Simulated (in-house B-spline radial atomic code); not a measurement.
Inner levels of radon as electrons are removed. A shift is the extra binding of the orbital against the neutral atom ([Xe] 4f14 5d10 6s2 6p6). Computed with a B-spline radial code for spherical atoms: non-relativistic Hartree-Fock, average of the configuration, point nuclei.

This level leaves out relativity, spin-orbit splitting included, which matters for heavy ions.

| ion | configuration | shift of 3d (eV) | shift of 4f (eV) | shift of 4d (eV) | radius of 3d (bohr) | radius of 4f (bohr) | radius of 4d (bohr) | Σ<r²> (bohr²) | change of density at nucleus (bohr⁻³) |
| --- | --- | --- | --- | --- | --- | --- | --- | --- | --- |
| Rn18+ | [Xe] 4f14 | 382.07 | 371.59 | 370.54 | 0.15275 | 0.39105 | 0.39804 | 12.431 | 85.334 |
| Rn19+ | [Kr] 4d10 4f14 5s2 5p5 | 416.07 | 404.05 | 402.9 | 0.15273 | 0.39001 | 0.39752 | 11.547 | 109.01 |
| Rn20+ | [Kr] 4d10 4f14 5s2 5p4 | 450.65 | 437.01 | 435.75 | 0.15271 | 0.38894 | 0.39699 | 10.692 | 133.35 |
| Rn21+ | [Kr] 4d10 4f14 5s2 5p3 | 485.82 | 470.46 | 469.08 | 0.15269 | 0.38785 | 0.39643 | 9.865 | 158.4 |
| Rn22+ | [Kr] 4d10 4f14 5s2 5p2 | 521.57 | 504.39 | 502.89 | 0.15267 | 0.38675 | 0.39585 | 9.0639 | 184.11 |
| Rn23+ | [Kr] 4d10 4f14 5s2 5p1 | 557.89 | 538.8 | 537.17 | 0.15265 | 0.38563 | 0.39525 | 8.2875 | 210.51 |
| Rn24+ | [Kr] 4d10 4f14 5s2 | 594.77 | 573.69 | 571.9 | 0.15263 | 0.38449 | 0.39464 | 7.5344 | 237.6 |
| Rn25+ | [Kr] 4d10 4f14 5s1 | 632.77 | 609.67 | 607.73 | 0.1526 | 0.3833 | 0.39397 | 6.8363 | -138.99 |
| Rn26+ | [Kr] 4d10 4f14 | 671.3 | 646.1 | 643.99 | 0.15258 | 0.3821 | 0.39329 | 6.1574 | -531.41 |
| Rn27+ | [Kr] 4d10 4f13 | 734.27 | 701.33 | 696.95 | 0.15251 | 0.37728 | 0.39058 | 5.888 | -498.69 |
| Rn28+ | [Kr] 4d10 4f12 | 798.7 | 757.67 | 750.85 | 0.15244 | 0.37263 | 0.38787 | 5.631 | -464.32 |
| Rn29+ | [Kr] 4d10 4f11 | 864.6 | 815.12 | 805.67 | 0.15236 | 0.36814 | 0.38517 | 5.3854 | -428.28 |
| Rn30+ | [Kr] 4d10 4f10 | 931.93 | 873.67 | 861.4 | 0.15228 | 0.3638 | 0.38248 | 5.1505 | -390.62 |
| Rn31+ | [Kr] 4d10 4f9 | 1000.69 | 933.29 | 918.02 | 0.15219 | 0.3596 | 0.37981 | 4.9255 | -351.32 |
| Rn32+ | [Kr] 4d10 4f8 | 1070.86 | 993.99 | 975.53 | 0.15209 | 0.35554 | 0.37715 | 4.7097 | -310.38 |

Run times: 16 timed runs behind this needed 0.05 to 0.13 s of wall time each (median 0.08 s), on one thread (processor not recorded).
